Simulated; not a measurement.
**Vertical ionisation from total energies**

System: H$_{3}$B$_{3}$Cl$_{3}$N$_{3}$ (SMILES ClB1NB(Cl)NB(Cl)N1), singlet, geometry from GFN2-xTB. Level: B3LYP/6-31G. Sums are taken with unrounded values, so a last digit can differ.

Total energies at one geometry, open shells unrestricted:

```
state                           E (Eh)
-------------------------  -----------
charge +0, multiplicity 1  -1621.48885
charge +1, multiplicity 2  -1621.11550
charge +0, multiplicity 3  -1621.24275
```

Task: Work out the vertical ionisation energy, the singlet-triplet gap.

Result: IP = E(+1) - E(0) = 0.37335 Eh × 27.2114 eV/Eh = 10.16 eV. The triplet lies 0.24611 Eh = 6.70 eV above the singlet. All are values of this method in this basis, for the states on which the SCF converged; none is measured.
